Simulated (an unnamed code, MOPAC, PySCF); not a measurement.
Singlet and triplet states: SiXY, Y = hydroxy. All species are isolated molecules in the gas phase. Strings in code marks are SMILES.

Quantity: adiabatic spin-state energy, in eV. Semi-empirical values (MOPAC) are differences of heats of formation.

Level 1: frozen-core fic-MRCISD+Q@CASSCF(6e,6o)/cc-pVTZ // PBE0-D3(BJ)/def2-TZVP (unnamed code)
Level 2: LDA/cc-pVTZ // PBE0-D3(BJ)/def2-TZVP (unnamed code)
Level 3: SVWN5/6-31G* // PBE0-D3(BJ)/def2-TZVP (PySCF)
Level 4: PM6 // PBE0-D3(BJ)/def2-TZVP (MOPAC)

```csv
species,level 2,level 3,level 4
`N[Si]O`: multiplicity 3 minus multiplicity 1,2.61,2.57,2.13
`N#C[Si]O`: multiplicity 3 minus multiplicity 1,1.96,1.96,1.82
`[C-]#[N+][Si]O`: multiplicity 3 minus multiplicity 1,2.42,2.40,2.10
`B[Si]O`: multiplicity 3 minus multiplicity 1,0.249,0.305,0.005
`O[Si][SiH3]`: multiplicity 3 minus multiplicity 1,1.22,1.25,0.010
`C#C[Si]O`: multiplicity 3 minus multiplicity 1,1.92,1.91,1.66
`O=C[Si]O`: multiplicity 3 minus multiplicity 1,0.80,0.86,0.52
```

Q: What does level 1 give for each?

A: 
- `N[Si]O`: multiplicity 3 minus multiplicity 1: 2.68
- `N#C[Si]O`: multiplicity 3 minus multiplicity 1: 2.10
- `[C-]#[N+][Si]O`: multiplicity 3 minus multiplicity 1: 2.54
- `B[Si]O`: multiplicity 3 minus multiplicity 1: 0.62
- `O[Si][SiH3]`: multiplicity 3 minus multiplicity 1: 1.29
- `C#C[Si]O`: multiplicity 3 minus multiplicity 1: 2.04
- `O=C[Si]O`: multiplicity 3 minus multiplicity 1: 1.63
